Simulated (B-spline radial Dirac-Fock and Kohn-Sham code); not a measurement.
## Magnetic form factor of the 4f shell of No⁴⁶⁺

System: No⁴⁶⁺, [Kr] 4d10 4f10.

Model: Dirac-Fock densities. Program: a B-spline atomic structure program. ⟨j_K⟩ is the integral of the 4f radial density with the spherical Bessel function j_K(4πsr), s = sin θ/λ.

Hund's rules give S = 2, L = 6, J = 8 for 4f10, so g = 1.250, and the dipole approximation is F = ⟨j0⟩ + C₂⟨j2⟩ with C₂ = (2 − g)/g = 0.600.

```tsv
s (Å⁻¹)	⟨j0⟩	⟨j2⟩	⟨j4⟩	⟨j6⟩	F (dipole)
0	1.0000	0.0000	0.0000	0.0000	1.0000
0.05	0.9984	0.0006	0.0000	0.0000	0.9988
0.1	0.9938	0.0025	0.0000	0.0000	0.9953
0.15	0.9861	0.0055	0.0000	0.0000	0.9894
0.2	0.9754	0.0098	0.0000	0.0000	0.9813
0.25	0.9619	0.0151	0.0001	0.0000	0.9709
0.3	0.9455	0.0215	0.0002	0.0000	0.9584
0.35	0.9266	0.0289	0.0003	0.0000	0.9439
0.4	0.9051	0.0372	0.0006	0.0000	0.9274
0.45	0.8814	0.0462	0.0009	0.0000	0.9091
0.5	0.8556	0.0559	0.0013	0.0000	0.8892
0.6	0.7986	0.0769	0.0027	0.0001	0.8447
0.7	0.7358	0.0991	0.0047	0.0001	0.7953
0.8	0.6691	0.1217	0.0075	0.0003	0.7421
0.9	0.6003	0.1437	0.0113	0.0006	0.6865
1	0.5311	0.1642	0.0160	0.0010	0.6296
1.1	0.4630	0.1827	0.0217	0.0016	0.5726
1.2	0.3974	0.1985	0.0283	0.0025	0.5165
1.4	0.2777	0.2209	0.0434	0.0052	0.4102
1.6	0.1776	0.2302	0.0602	0.0094	0.3158
```

Radial moments of the shell: ⟨r²⟩ = 0.08436, ⟨r⁴⟩ = 0.01142, ⟨r⁶⟩ = 0.002277 in powers of bohr.

Values without a named source are computed, but for edge energies of neutral atoms, which are taken from tables.
